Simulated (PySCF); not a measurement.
## Finite-field polarisability of F⁺ (fluorine, charge +1)

[He] 2s2 2p4, high-spin 3P determinant. Computed with PySCF 2.14 in aug-cc-pVDZ-DK (4s3p2d, 23 functions), with the spin-free X2C one-electron Hamiltonian (Gaussian nucleus). Frozen: 1s2. Energy changes in a uniform field (μhartree):

```csv
axis,F (au),HF,MP2,CCSD,CCSD(T)
x,0.011,-105.399,-107.058,-107.065,-107.235
x,0.022,-421.615,-428.258,-428.286,-428.968
y,0.011,-92.034,-96.338,-97.514,-97.747
y,0.022,-368.221,-385.453,-390.163,-391.096
```

By symmetry the remaining axis equals x.

Q: Derive α along x at CCSD(T) from the two fields.

A: With ΔE = −αF²/2 − γF⁴/24, α = −(16 ΔE(F) − ΔE(2F))/(6F²) = 1.772 bohr³.

Q: And the mean polarisability at each level?

A: The components xx, yy, zz at CCSD(T) are 1.772, 1.616, 1.772, the third axis being equal by symmetry to one of the two computed. Means: HF 1.668, MP2 1.710, CCSD 1.717, CCSD(T) 1.720 bohr³.

A double-zeta set is small for polarisabilities.
